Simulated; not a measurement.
The numbers below are computed, except where a source is named.
The americium ion Am38+, configuration [Kr] 4d10 4f11.

Level of theory: scalar-relativistic Kohn-Sham, exchange-only LDA, spin-polarised, spherical densities, point nucleus; open shells are filled with parallel spins first (spin-orbit coupling, left out, can overturn this in heavy ions) (a radial shooting solver on a logarithmic mesh with Libxc functionals).

Energy parts (eV):
| part | energy |
|---|---|
| total | -805371.11 |
| kinetic | 965935.95 |
| electron-nucleus | -1975656.21 |
| Hartree | 215879.34 |
| exchange | -11530.18 |

Orbitals (lengths in bohr, moments of r in powers of bohr):
orbital  occ.  eigenvalue (eV)       <r^4>
1s down     1        -126940.8   1.642e-07
1s up       1        -126940.8   1.642e-07
2s up       1        -25126.45  0.00002212
2s down     1        -25126.18  0.00002211
2p up       3        -20861.25  0.00002086
2p down     3        -20861.00  0.00002086
3s up       1        -7391.647   0.0007721
3s down     1        -7387.247   0.0007710
3p up       3        -6215.857   0.0009414
3p down     3        -6211.184   0.0009399
3d up       5        -5255.382   0.0007248
3d down     5        -5251.654   0.0007231
4s up       1        -2831.381     0.01412
4s down     1        -2825.065     0.01415
4p up       3        -2436.185     0.01914
4p down     3        -2430.306     0.01919
4d up       5        -2064.884     0.02199
4d down     5        -2059.100     0.02207
4f up       7        -1689.945     0.01961
4f down     4        -1683.362     0.01975

The highest occupied level is 4f down at -1683.4 eV. Spin moment in Bohr magnetons: 3. For comparison, the ionisation energy in NIST's Atomic Spectra Database is 1650 eV (theoretical). In exact Kohn-Sham theory the highest level is minus the ionisation energy; the functional's error, spin-orbit coupling or QED terms that a run lacks, the filling of open shells and the uncertainty of a tabulated value can all part the two.

The calculation behind this took 0.23 s of wall time on one thread (processor not recorded).
